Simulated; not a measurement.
Program: an electronic-structure code.

Input file:

```yaml
crystal:
  periodic: [false, false, false]
  atoms:
    - { symbol: W, position_ang: [-0.302222, -0.236024, -0.083886] }
    - { symbol: Cl, position_ang: [-0.511964, -0.160582, 2.186387] }
    - { symbol: F, position_ang: [1.553715, -0.206998, 0.008718] }
    - { symbol: F, position_ang: [-0.379678, 1.601477, -0.239489] }
    - { symbol: F, position_ang: [-2.140623, -0.328499, -0.297643] }
    - { symbol: F, position_ang: [-0.243835, -2.091413, -0.053831] }
    - { symbol: F, position_ang: [-0.135597, -0.326069, -1.936628] }
    - { symbol: O, position_ang: [1.983945, 2.067833, 1.680434] }
    - { symbol: H, position_ang: [2.599253, 1.746697, 1.006498] }
    - { symbol: H, position_ang: [2.290806, 1.629979, 2.48644] }
basis:
  gaussian: { orbitals: def2-SVP }
hamiltonian:
  xc: b3lyp
  dispersion: d4
neb:
  order_check: false
  images: 7
  f_tol: 0.05
  max_iterations: 8
  final_atoms:
    - { symbol: W, position_ang: [-0.302222, -0.236024, -0.083886] }
    - { symbol: Cl, position_ang: [-0.511964, -0.160582, 2.186387] }
    - { symbol: F, position_ang: [1.553715, -0.206998, 0.008718] }
    - { symbol: F, position_ang: [-0.379678, 1.601477, -0.239489] }
    - { symbol: F, position_ang: [-2.140623, -0.328499, -0.297643] }
    - { symbol: F, position_ang: [-0.243835, -2.091413, -0.053831] }
    - { symbol: F, position_ang: [-0.135597, -0.326069, -1.936628] }
    - { symbol: O, position_ang: [1.983945, 2.067833, 1.680434] }
    - { symbol: H, position_ang: [2.599253, 1.746697, 1.006498] }
    - { symbol: H, position_ang: [2.290806, 1.629979, 2.48644] }
  initial_path: idpp
```

Launched with:

```bash
$ dft run input.yaml --threads 4 --pin off --max-ram 5120MiB --backend cpu --events-out ev --progress --plain --runs-dir out
```

Does this input run?

The program refused the input.

```
Error: invalid value for `neb.final_atoms`: is identical to crystal.atoms — the two endpoints must differ for a path to exist
```

Time and hardware: the B3LYP-D4/def2-SVP path search behind this (10 atoms in its input) lasted 0.04 s of wall time on 4 threads of Arm Neoverse N1. The host was shared with other jobs. The program was a development build.
